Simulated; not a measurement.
Consider the ligand exchange at the Si–O bond: `C[SiH2][SiH](O)O` + NH₃ → `C[SiH2][SiH](N)O` + H₂O.

Program: an electronic-structure code. Geometries: PBE0-D4/def2-TZVP. ΔE: electronic, gas phase. CBS: MP2 limit from def2 TZ/QZ plus the TZ coupled-cluster correction, frozen cores. This one scheme is used for every species. Functionals use def2-TZVPP. One conformer a species, not always the lowest.

`C[SiH2][SiH](O)O`:

```xyz
13

C    -0.846    0.717    1.888
Si    0.638    0.688    0.740
Si    0.137   -0.427   -1.251
O    -0.563   -1.846   -0.785
O     1.534   -0.644   -2.102
H    -1.170   -0.302    2.110
H    -0.603    1.215    2.829
H    -1.683    1.247    1.429
H     1.790    0.006    1.395
H     1.067    2.078    0.410
H    -0.816    0.297   -2.152
H    -0.967   -2.400   -1.455
H     1.482   -0.629   -3.058
```

NH₃:

Z-matrix (Å, degrees):
```
N
H 1 1.013
H 1 1.013 2 107.1
H 1 1.013 2 107.1 3 -114.5
```

`C[SiH2][SiH](N)O`:

Z-matrix (Å, degrees):
```
C
Si 1 1.876
H 1 1.092 2 110.7
H 1 1.092 2 110.0 3 -119.2
H 1 1.092 2 111.3 3 120.4
Si 2 2.339 1 112.5 3 62.8
H 2 1.492 1 110.5 3 -59.3
H 2 1.494 1 110.0 3 -176.9
O 6 1.659 2 103.1 1 39.1
N 6 1.710 2 110.3 1 163.7
H 6 1.493 2 114.8 1 -79.6
H 9 0.959 6 117.4 2 -179.6
H 10 1.005 6 122.9 2 146.6
H 10 1.006 6 123.3 2 -46.8
```

H₂O:

Z-matrix (Å, degrees):
```
O
H 1 0.960
H 1 0.960 2 105.1
```

```tsv
level	ΔE (kcal/mol)
r2SCAN-D4	9.9
PBE0-D4	8.8
B2PLYP	10.2
MP2/CBS(def2)	8.8
```

Q: What does CCSD(T)/CBS give? (Estimate.)

A: The calculation gave: +9.1 kcal/mol. The listed levels differ from it by 0.8, -0.3, 1.1, -0.3 kcal/mol.

Largest T1 diagnostic among the species: 0.012.

In def2-TZVPP, CCSD(T) changes the Hartree–Fock value by −1.8 kcal/mol (the triples alone add −0.2 kcal/mol) and MP2 changes it by −2.1 kcal/mol. The D4 term adds −0.8 kcal/mol with B3LYP and −0.4 kcal/mol with PBE0; it sums over pairs of atoms, weighted by their polarisabilities, and B3LYP, whose exchange is more repulsive, gets the larger term.

B3LYP here is the variant with VWN-RPA as its local correlation; programs differ in this.

CCSD(T)/CBS has its own doubt, a few kJ/mol and more with outer-core shells, so smaller differences from it don't rank the levels.

Wall times of runs on species here (3 to 14 atoms): PBE0-D4/def2-TZVPP single point (4 runs), 0.2 to 3.6 s each on 2 to 4 threads, plus one NVIDIA H100 GPU for one of the runs; r2SCAN-D4/def2-TZVPP single point (4 runs), 0.45 to 5 s each on 2 to 4 threads, plus one NVIDIA H100 GPU for one of the runs; PBE0-D4/def2-TZVP vibrational analysis (2 runs), 0.8 to 7.5 s each on 2 threads; PBE0-D4/def2-TZVP relaxation (4 runs), 0.8 to 48 s each on 2 to 4 threads, plus one NVIDIA H100 GPU for one of the runs. They ran on AMD EPYC 7B13 or AMD EPYC 7R13 (where recorded). Some hosts and some GPUs were shared, and the program was a development build.
